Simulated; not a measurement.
Reactions of CH8AlFSi2, SMILES `F[CH]([SiH3])[AlH][SiH3]`.

Calculated with an electronic-structure code (gas phase, PBE0-D4/def2-TZVP geometries, no zero-point term in ΔE). CBS: MP2 limit from def2 TZ/QZ plus the TZ coupled-cluster correction, frozen cores. This one scheme is used for every species. Functionals use def2-TZVPP. For Br outer-core shells are correlated without core-valence functions, which leaves a few kJ/mol of doubt a bond. Scalar relativity is left out up to krypton. Each species was taken in one conformer, which may not be the lowest.

```tsv
reaction	CCSD(T)/CBS(def2) (kJ/mol)
`F[CH]([SiH3])[AlH][SiH3]` + `S[SiH]1CO1` → `[SiH3]S[SiH]1CO1` + `F[CH2][AlH][SiH3]`	-69
`F[CH]([SiH3])[AlH][SiH3]` + `C=C(N)Br` → `C=C(Br)N[SiH3]` + `F[CH]([AlH2])[SiH3]`	-42
`F[CH]([SiH3])[AlH][SiH3]` + `FCN[SiH2]F` → `[F][AlH][CH](F)[SiH3]` + `FCN[SiH2][SiH3]`	-30
`F[CH]([SiH3])[AlH][SiH3]` + `BNC` → `BN(C)[SiH3]` + `F[CH2][AlH][SiH3]`	?
`F[CH]([SiH3])[AlH][SiH3]` + `[SiH3]S` → `[SiH3][AlH][S][SiH3]` + `FC[SiH3]`	-140
`F[CH]([SiH3])[AlH][SiH3]` + `BSC=C` → `BSC(=C)[SiH3]` + `F[CH2][AlH][SiH3]`	?
`F[CH]([SiH3])[AlH][SiH3]` + `NC(N)S` → `NC(N)([SiH3])S` + `F[CH2][AlH][SiH3]`	15
`F[CH]([SiH3])[AlH][SiH3]` + HCl → `[SiH3][AlH][Cl]` + `FC[SiH3]`	-178
`F[CH]([SiH3])[AlH][SiH3]` + `[CH2]1[NH][AlH]1` → `[SiH3][N]1[CH2][AlH]1` + `F[CH]([AlH2])[SiH3]`	-62
`F[CH]([SiH3])[AlH][SiH3]` + `OCO` → `OCO[SiH3]` + `F[CH]([AlH2])[SiH3]`	?
```

Fill in the missing values. (An estimate is asked.)

The calculation gave: `F[CH]([SiH3])[AlH][SiH3]` + `BNC` → `BN(C)[SiH3]` + `F[CH2][AlH][SiH3]`: -42.8 kJ/mol; `F[CH]([SiH3])[AlH][SiH3]` + `BSC=C` → `BSC(=C)[SiH3]` + `F[CH2][AlH][SiH3]`: -9.0 kJ/mol; `F[CH]([SiH3])[AlH][SiH3]` + `OCO` → `OCO[SiH3]` + `F[CH]([AlH2])[SiH3]`: -65.1 kJ/mol.

Largest T1 diagnostic: 0.015, for `[CH2]1[NH][AlH]1`.

Wall-clock times of runs on species here (2 to 13 atoms): PBE0-D4/def2-TZVPP single point (25 runs), 0.2 to 4.9 s each; PBE0-D4/def2-TZVP relaxation (25 runs), 0.65 to 89 s each; CCSD(T)/def2-TZVPP single point (25 runs), 0.25 s to 11 min each; PBE0-D4/def2-TZVP vibrational analysis (16 runs), 1.5 s to 3.8 min each. They ran on 2 to 4 threads of various AMD EPYC, Arm Neoverse and Intel Xeon processors (where recorded). Some hosts were shared, so the times are rough. The program was a development build.
